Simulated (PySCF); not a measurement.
# Spin-rotation constants: `InChI=1S/C3H4O6S/c4-2-9-3(1-8-3)10(5,6)7/h2H,1H2,(H,5,6,7)/t3-/m0/s1`

Molfile (atoms numbered from 1):
```
C3H4O6S
     RDKit          3D

 14 14  0  0  0  0  0  0  0  0999 V2000
   -0.7372   -0.0764   -2.0962 O   0  0  0  0  0  0  0  0  0  0  0  0
   -1.5968   -0.1618   -1.2728 C   0  0  0  0  0  0  0  0  0  0  0  0
   -1.4623    0.0761    0.0328 O   0  0  0  0  0  0  0  0  0  0  0  0
   -0.1771    0.3308    0.4928 C   0  0  2  0  0  0  0  0  0  0  0  0
    1.0082   -0.9941    0.0349 S   0  0  0  0  0  6  0  0  0  0  0  0
    1.9186   -1.1367    1.1147 O   0  0  0  0  0  0  0  0  0  0  0  0
    0.2250   -2.1119   -0.3816 O   0  0  0  0  0  0  0  0  0  0  0  0
    1.7870   -0.3632   -1.1722 O   0  0  0  0  0  0  0  0  0  0  0  0
    0.0462    1.1043    1.7055 C   0  0  0  0  0  0  0  0  0  0  0  0
    0.3328    1.6002    0.4164 O   0  0  0  0  0  0  0  0  0  0  0  0
   -2.6430   -0.4271   -1.4738 H   0  0  0  0  0  0  0  0  0  0  0  0
    1.1947   -0.2567   -1.9331 H   0  0  0  0  0  0  0  0  0  0  0  0
    0.9068    0.8539    2.3126 H   0  0  0  0  0  0  0  0  0  0  0  0
   -0.8035    1.5623    2.1977 H   0  0  0  0  0  0  0  0  0  0  0  0
  1  2  2  0
  2  3  1  0
  4  3  1  6
  4  5  1  0
  5  6  2  0
  5  7  2  0
  5  8  1  0
  4  9  1  0
  9 10  1  0
 10  4  1  0
  2 11  1  0
  8 12  1  0
  9 13  1  0
  9 14  1  0
M  END
```

Level of theory: PySCF 2.14.0, GIAO B97-2/pcSseg-1 magnetisability, rotational g tensor and spin-rotation constants, non-relativistic, gas phase. Geometry: GFN2-xTB.

Q: Give the nuclear spin-rotation constants along the inertial axes (H = +C I·J) beside the isotropic shieldings.

A: Rotational constants 1.6460, 1.4088, 1.0241 GHz. A star marks the isotopologue with that one atom substituted, in its own axes.
```
atom  isotope  Caa (kHz)  Cbb (kHz)  Ccc (kHz)  mean (kHz)  σ (ppm)
 H11       1H      0.044     -0.114     -0.046      -0.039     23.7
 H12       1H      0.010     -0.109     -0.077      -0.059     24.3
 H13       1H      0.028     -0.103     -0.121      -0.065     28.3
 H14       1H     -0.116     -0.018     -0.098      -0.077     28.5
  O1     17O*     -0.602     -0.592     -0.415      -0.536    -89.0
  C2     13C*      0.685      0.540      0.298       0.508     19.7
  O3     17O*     -0.405     -0.281     -0.305      -0.331     92.7
  C4     13C*      0.293      0.456      0.255       0.335     95.1
  S5     33S*      0.633      0.537      0.413       0.528    212.2
  O6     17O*     -0.374     -0.286     -0.194      -0.285    144.5
  O7     17O*     -0.409     -0.338     -0.226      -0.324    108.6
  O8     17O*     -0.436     -0.325     -0.152      -0.305    133.3
  C9     13C*      0.229      0.372      0.176       0.259    134.2
 O10     17O*     -0.054     -0.109     -0.245      -0.136    253.6
```
For the geometry as given, no vibrational averaging.

Run time: the PySCF run behind this (14 atoms in its input) needed 39 s of wall time on one thread of Arm Neoverse V1, with a peak memory of 0.87 GiB. The host was shared, so the time is rough.
